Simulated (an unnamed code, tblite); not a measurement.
Cost and result up the ladder for In(OEt2)F3 (C4H10F3InO) (19 atoms). Total charge 0; singlet. Geometry: PBE-D4/def2-SVP.

Cartesian coordinates in Å:
```
In 0.2051 -1.2957 2.0479
O 0.0463 0.0621 0.2349
C 0.0100 -0.6996 -1.0092
C 1.3893 -1.2740 -1.2630
C -0.9971 1.0698 0.3935
C -0.6430 2.3535 -0.3328
H -0.2983 -0.0092 -1.8211
H -0.7616 -1.4923 -0.8959
H 2.1253 -0.4693 -1.4574
H 1.7517 -1.8613 -0.3928
H 1.3581 -1.9453 -2.1438
H -1.9626 0.6386 0.0485
H -1.0588 1.2270 1.4894
H -0.5718 2.2142 -1.4304
H -1.4299 3.1115 -0.1451
H 0.3207 2.7578 0.0345
F -1.2382 -2.4863 1.3930
F -0.2821 0.1285 3.3366
F 2.0368 -2.0299 1.9130
```

The unnamed code on 2 threads of AMD EPYC 7R13 on a shared host and a share (18 GiB) of an NVIDIA H100 80GB HBM3; xTB runs through tblite on one thread. Times are rough, summed over both states, and most runs start from the orbitals of an earlier one. r2SCAN0-D4/def2-TZVP serves as the yardstick here, not as an exact answer. The other state is a doublet.

In the def2 sets In takes a core potential; there is no spin–orbit coupling. The xTB rows come from tblite.

Raw xTB energies of ions are shifted by several eV.

| level | functions | wall time | vertical IE (eV) | difference from r2SCAN0-D4/def2-TZVP (eV) |
| --- | --- | --- | --- | --- |
| GFN2-xTB | 51 | – | 14.87 | 3.69 |
| GFN1-xTB | 61 | – | 15.20 | 4.01 |
| PBE-D4/def2-TZVP (with forces) | 358 | 6.1 s | 10.36 | -0.82 |
| PBE0-D4/def2-TZVP | 358 | 6.2 s | 11.08 | -0.10 |
| r2SCAN0-D4/def2-TZVP | 358 | 6.7 s | 11.18 | 0.00 |
